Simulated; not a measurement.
Species: Be2 (charge 0, singlet). 
Geometry from a B3LYP-D3(BJ)/def2-TZVP optimisation:
```xyz
2

Be     0.0000     0.0000    -1.3100
Be     0.0000     0.0000     1.3100
```
Charge 0, spin multiplicity 1.

Basis-set convergence of Hartree-Fock and CCSD(T) correlation energies (hartree) with the program. Cores are frozen in the correlated levels unless marked. No spin-orbit coupling. Non-relativistic.

The Hartree-Fock reference is unstable (checked in the largest basis), which strains HF and MP2. The T1 diagnostic of CCSD in the largest basis is 0.026, which is high, so the coupled-cluster rows are less sure than usual.

```json
[
 {"basis": "def2-SVP", "functions": "18", "E(HF)": "-29.09820", "E(corr, CCSD(T))": "-0.09166"},
 {"basis": "def2-TZVPP", "functions": "38", "E(HF)": "-29.13616", "E(corr, CCSD(T))": "-0.09891"},
 {"basis": "def2-QZVPP", "functions": "72", "E(HF)": "-29.13721", "E(corr, CCSD(T))": "-0.10148"}
]
```

Extrapolating the two largest sets (X = 3 and 4) as X^-3: E(corr) = (64·(-0.10148) - 27·(-0.09891))/37 = -0.1034 Eh, an estimate of the basis-set limit. The largest set recovers 98.2 % of it, the smallest 88.7 %.
